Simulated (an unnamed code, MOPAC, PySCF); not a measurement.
Rh2(HCO2)4, neutral singlet in the gas phase. The multiplicity was assumed; other spin states weren't computed. In the def2 sets core potentials replace the inner electrons of Rh. The geometry has D4h symmetry (within 0.05 Å) and had no frequency check at the DFT level, so a distortion to lower symmetry isn't ruled out.

Cartesian coordinates (Å):
```xyz
18

Rh     0.0007    -0.0019     1.1843
Rh    -0.0007     0.0020    -1.1842
O      2.0345    -0.0039     1.1313
O      2.0332    -0.0002    -1.1335
C      2.5947    -0.0025    -0.0014
H      3.7032    -0.0035    -0.0021
O      0.0026     2.0320     1.1357
O      0.0014     2.0357    -1.1290
C      0.0025     2.5947     0.0043
H      0.0035     3.7032     0.0061
O     -2.0332     0.0001     1.1335
O     -2.0345     0.0039    -1.1312
C     -2.5947     0.0025     0.0015
H     -3.7032     0.0035     0.0021
O     -0.0014    -2.0357     1.1290
O     -0.0026    -2.0320    -1.1357
C     -0.0026    -2.5947    -0.0043
H     -0.0035    -3.7031    -0.0061
```
Charge 0, multiplicity 1.

All levels are single points at this geometry (r2SCAN-D4/def2-SVP); Pople sets use spherical d functions. Orbital energies aren't observables, and empty levels follow the basis.

B3LYP-D3(BJ)/def2-TZVP in the unnamed code gives gap (eV) = 3.03.

### Question
Estimate the gap (eV) from each of these levels: PBE-D3(BJ)/def2-TZVP in the unnamed code; r2SCAN-D4/def2-TZVP in the unnamed code; PBE/6-31G* (LANL2DZ on Rh) in PySCF; HF/6-31G* (LANL2DZ on Rh) in PySCF; PM7 in MOPAC.

### Answer

| level | gap (eV) |
|---|---|
| PBE-D3(BJ)/def2-TZVP in the unnamed code | 1.01 |
| r2SCAN-D4/def2-TZVP in the unnamed code | 1.36 |
| PBE/6-31G* (LANL2DZ on Rh) in PySCF | 1.04 |
| HF/6-31G* (LANL2DZ on Rh) in PySCF | 11.41 |
| PM7 in MOPAC | 7.88 |
